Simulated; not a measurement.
Reaction (cleavage of the B–Al bond): `[BH2][AlH][CH2][SiH3]` + `NC(F)S` → `BNC(F)S` + `[AlH2][CH2][SiH3]`

Program: an electronic-structure code. Geometries: PBE0-D4/def2-TZVP. ΔE: electronic, gas phase. CCSD(T)/CBS is the MP2 limit (def2-TZVPP, def2-QZVPP) plus CCSD(T) − MP2 in def2-TZVPP, frozen cores. Each species was taken in one conformer, which may not be the lowest.

`[BH2][AlH][CH2][SiH3]`:

```xyz
12

B    -1.535    1.614    1.465
Al   -0.993   -0.334    0.832
C    -0.180   -0.656   -0.922
Si    1.678   -0.501   -0.909
H    -0.777    2.346    2.040
H    -2.626    2.084    1.284
H    -1.210   -1.591    1.790
H    -0.569    0.054   -1.661
H    -0.434   -1.668   -1.255
H     2.273   -1.416    0.105
H     2.076    0.888   -0.543
H     2.296   -0.820   -2.226
```

`NC(F)S`:

```xyz
8

N    -0.681   -0.842   -0.633
C     0.162    0.219   -0.259
F     1.427    0.022   -0.766
S     0.289    0.370    1.557
H    -0.602   -1.657   -0.040
H    -1.643   -0.567   -0.752
H    -0.211    1.154   -0.681
H     1.258    1.300    1.572
```

`BNC(F)S`:

Z-matrix (Å, degrees):
```
C
N 1 1.421
S 1 1.805 2 111.7
F 1 1.385 2 109.1 3 -122.5
H 1 1.092 2 110.8 3 121.9
B 2 1.392 1 129.6 3 10.9
H 2 1.010 1 111.4 3 -172.3
H 3 1.343 1 92.4 2 173.6
H 6 1.194 2 117.8 1 177.9
H 6 1.193 2 120.0 1 -2.8
```

`[AlH2][CH2][SiH3]`:

Z-matrix (Å, degrees):
```
C
Si 1 1.866
Al 1 1.948 2 113.8
H 1 1.096 2 107.7 3 121.8
H 1 1.096 2 107.7 3 -121.7
H 2 1.489 1 112.7 3 180.0
H 2 1.490 1 110.3 3 59.2
H 2 1.490 1 110.3 3 -59.3
H 3 1.587 1 119.9 2 89.7
H 3 1.587 1 119.9 2 -89.6
```

| species | CCSD/CBS(def2) energy (Eh) |
| --- | --- |
| `[BH2][AlH][CH2][SiH3]` | -598.68359 |
| `NC(F)S` | -592.68362 |
| `BNC(F)S` | -618.10298 |
| `[AlH2][CH2][SiH3]` | -573.32753 |

Task: Work out ΔE.

Result: ΔE = (-618.10298) + (-573.32753) − (-598.68359) − (-592.68362) = -0.06330 Eh = -1.72 eV. CCSD(T)/CBS gives -1.75 eV.

Largest T1 diagnostic among the species: 0.013.

The D4 term adds −0.04 eV with B3LYP and −0.02 eV with PBE0; it sums over pairs of atoms, weighted by their polarisabilities, and B3LYP, whose exchange is more repulsive, gets the larger term. In def2-TZVPP, CCSD(T) changes the Hartree–Fock value by −0.08 eV (the triples alone add −0.03 eV) and MP2 changes it by −0.17 eV.

B3LYP here is the variant with VWN-RPA as its local correlation; programs differ in this.

Wall times of runs on species here (8 to 12 atoms): PBE0-D4/def2-TZVPP single point (4 runs), 1.7 to 4.3 s each on 2 to 4 threads; MP2/def2-QZVPP single point (4 runs), 12 to 33 s each on 2 to 4 threads; PBE0-D4/def2-TZVP relaxation (4 runs), 10 to 57 s each on 2 to 4 threads; CCSD(T)/def2-TZVPP single point (4 runs), 18 s to 9.5 min each on 2 to 4 threads; PBE0-D4/def2-TZVP vibrational analysis (3 runs), 61 s to 3.5 min each on 2 threads. They ran on Arm Neoverse V2 or Intel Xeon 6975P-C. The hosts were shared, so the times are rough. The program was a development build.
